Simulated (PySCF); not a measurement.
Work out the structure from these simulated measurements.

Formula: C5H10OSi.

- 13C NMR: chemical shifts (computed TMS as zero) by class: 164.5 (1 C), 145.8 (1 C), 76.2 (1 C), 47.8 (1 C), 26.6 (1 C) ppm [GIAO PBE0/pcSseg-1]
- NMR, other nuclei: isotropic shieldings of nuclei other than C and H, by class: 260 (1 O), 387 (1 Si) ppm [GIAO PBE0/pcSseg-1]
- Dipole: 1.64 D [B3LYP/def2-SVPD]
- Rotational structure: rotational constants A, B, C: 3.795, 1.628, 1.222 GHz [GFN2-xTB]
- 1H NMR: chemical shifts (computed TMS as zero) by class: 7.20 (1 H), 6.36 (1 H), 4.99 (1 H), 4.89 (1 H), 3.91 (1 H), 2.31 (1 H), 1.30 (3 H), 0.46 (1 H) ppm [GIAO PBE0/pcSseg-1]
- UV, strongest line: among the 8 lowest singlet transitions: S8 at 7.03 eV (176 nm, f = 0.089) [TDDFT B3LYP/def2-SVPD]

Electronic properties: PySCF, gas phase, density fitting. Levels stand in brackets. The structure is a single GFN2-xTB conformer in the gas phase; no vibrational or solvent corrections. NMR values are class means; diastereotopic atoms form classes of their own.

**Question.** Propose a structure and show how it fits.

**Answer.** Numbering: `[CH3:1][C@@H:2]([OH:3])[C@H:4]1[CH:5]=[CH:6][SiH2:7]1`. Its formula, C5H10OSi, gives 2 degrees of unsaturation: 1 ring and 1 π bond in the structure found. 5 carbons fall into 5 classes; from least to most shielded: alkene CH carbon [C5] (164.5 ppm), alkene CH carbon [C6] (145.8 ppm), carbinol carbon (C–OH) [C2] (76.2 ppm), ring sp3 carbon bound to silicon [C4] (47.8 ppm), methyl carbon [C1] (26.6 ppm). Hydrogen classes from least to most shielded: 1 H on an alkene CH carbon, C5 (7.20 ppm), 1 H on an alkene CH carbon, C6 (6.36 ppm), 1 H on an SiH2 silicon, Si7 (4.99 ppm), 1 H on an SiH2 silicon, Si7 (4.89 ppm), 1 H on a carbinol carbon (C–OH), C2 (3.91 ppm), 1 H on an sp3 carbon bound to silicon, C4 (2.31 ppm), 3 H on a methyl carbon, C1 (1.30 ppm), 1 H on an alcohol oxygen, O3 (0.46 ppm). The other shieldings belong to: 260 ppm, alcohol oxygen [O3]; 387 ppm, SiH2 silicon [Si7]. The optimised geometry has point group C1 and is an asymmetric top. Structure: `C[C@@H](O)[C@H]1C=C[SiH2]1`. Computed isomers that give other values at the same levels: `C=CO/C([SiH3])=C/C` (13C chemical shifts (computed TMS as zero) by class: 159.0 (1 C), 155.8 (1 C), 121.9 (1 C), 98.3 (1 C), 18.1 (1 C) ppm); `C=CC/C=C/O[SiH3]` (rotational constant A: 7.994 GHz; this holds for the one conformer computed); `C[SiH2]O[C@]12C[C@H]1C2` (13C chemical shifts (computed TMS as zero) by class: 54.6 (1 C), 34.0 (2 C), 7.0 (1 C), -2.2 (1 C) ppm). The assignments are read from this structure; whether some other isomer fits the data as well wasn't checked. The mirror image fits equally.

Shape of the structure used: `[CH3:1][C@@H:2]([OH:3])[C@H:4]1[CH:5]=[CH:6][SiH2:7]1`: C1–C2–C4–C5 79°, H–O3–C2–C1 -53°.

Run times: 5 timed runs behind this (inputs of 17 atoms) took 24 to 49 s of wall time each (median 46 s), on one thread of Arm Neoverse N1 or Arm Neoverse V1. For example: PBE0/pcSseg-1 NMR shielding (3 runs), 24 to 46 s each; TDDFT B3LYP/def2-SVPD, 47 s. The times give a sense of scale, and aren't a controlled comparison. The hosts were shared with other jobs, which can slow a run.
